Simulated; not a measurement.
Reaction (silylene formation by 1,1-elimination): `BB(C)[SiH2]F` → `BBC` + `F[SiH]`

Calculated with an electronic-structure code (gas phase, PBE0-D4/def2-TZVP geometries, no zero-point term in ΔE). CBS: MP2 limit from def2 TZ/QZ plus the TZ coupled-cluster correction, frozen cores. This one scheme is used for every species. Each species was taken in one conformer, which may not be the lowest.

`BB(C)[SiH2]F`:

Cartesian coordinates in Å:
```
B 0.188 1.523 -1.059
B -0.004 0.375 0.063
C -0.067 0.414 1.626
Si -0.122 -1.486 -0.732
F 0.097 -1.552 -2.324
H 1.271 1.849 -1.461
H -0.752 2.005 -1.631
H -0.501 1.330 2.031
H -0.529 -0.451 2.108
H 0.989 0.415 1.940
H 0.901 -2.375 -0.111
H -1.474 -2.046 -0.448
```

`BBC`:

Cartesian coordinates in Å:
```
B 0.586 1.464 -0.349
B -0.321 0.274 0.319
C -0.258 -1.261 0.030
H 1.637 1.811 0.117
H 0.221 2.075 -1.318
H -1.116 0.626 1.159
H 0.359 -1.570 -0.815
H 0.152 -1.731 0.935
H -1.260 -1.689 -0.078
```

`F[SiH]`:

Z-matrix (Å, degrees):
```
Si
F 1 1.612
H 1 1.541 2 96.3
```

```csv
level,ΔE (kcal/mol)
HF/def2-TZVPP,40.7
CCSD(T)/def2-TZVPP,45.3
SCS-MP2/def2-QZVPP,45.9
MP2/CBS(def2),49.4
```

(1) What does CCSD(T)/CBS give? (Estimate.)

Largest T1 diagnostic among the species: 0.015.

Answers

(1) The calculation gave: +46.4 kcal/mol. The listed levels differ from it by -5.7, -1.1, -0.5, 3.0 kcal/mol.

From PBE to PBE0 (25 % exact exchange), in def2-TZVPP and without D4, ΔE moves by +1.9 kcal/mol. In def2-TZVPP, CCSD(T) changes the Hartree–Fock value by +4.6 kcal/mol (the triples alone add +1.1 kcal/mol) and MP2 changes it by +7.6 kcal/mol. The D4 term adds +3.5 kcal/mol with B3LYP and +1.9 kcal/mol with PBE0; it sums over pairs of atoms, weighted by their polarisabilities, and B3LYP, whose exchange is more repulsive, gets the larger term.

B3LYP here is the variant with VWN-RPA as its local correlation; programs differ in this.

CCSD(T)/CBS has its own doubt, a few kJ/mol and more with outer-core shells, so smaller differences from it don't rank the levels.

Wall-clock times of runs on species here (3 to 12 atoms): PBE0-D4/def2-TZVPP single point (3 runs), 0.4 to 2.7 s each on 2 to 4 threads; CCSD(T)/def2-QZVPP single point, 4.4 s on 2 threads; PBE0-D4/def2-TZVP relaxation (3 runs), 3 to 37 s each on 2 to 4 threads; MP2/def2-QZVPP single point (2 runs), 12 to 21 s each on 2 to 4 threads; CCSD(T)/def2-TZVPP single point (3 runs), 0.75 s to 2.3 min each on 2 to 4 threads; PBE0-D4/def2-TZVP vibrational analysis (2 runs), 3.7 to 63 s each on 2 threads. The processor was Arm Neoverse V1 (where recorded). Some hosts were shared, so the times are rough. The program was a development build.
